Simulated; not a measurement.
Species: C44 fullerene with 8 fused pentagon pairs (ring spiral 1 2 4 7 9 12 13 16 18 21 23 24), charge 0, multiplicity 1, gas phase. Level: B3LYP-D3(BJ)/def2-SVP // GFN2-xTB. B3LYP has the VWN-RPA correlation part, as in Gaussian.  1 Ha = 27.2114 eV.

```csv
state (all at the geometry of the parent),total energy (Ha)
"parent, N electrons",-1675.22065
N − 1 electrons,-1674.94595
N + 1 electrons,-1675.33172
```

Work out the vertical ionisation energy, the vertical electron affinity, and from them the chemical potential μ = −(IE + EA)/2, the hardness η = IE − EA and the electrophilicity μ²/(2η).

IE = E(N − 1) − E(N) = 0.27470 Ha = 7.47 eV. EA = E(N) − E(N + 1) = 0.11107 Ha = 3.02 eV. Both are measured against an electron at rest far away. Fundamental gap IE − EA = 4.45 eV. The basis has no diffuse functions, which puts the anion too high, so the affinity is too small and the gap too large. μ = −(7.47 + 3.02)/2 = -5.25 eV. η = 4.45 eV. μ²/(2η) = 3.10 eV.
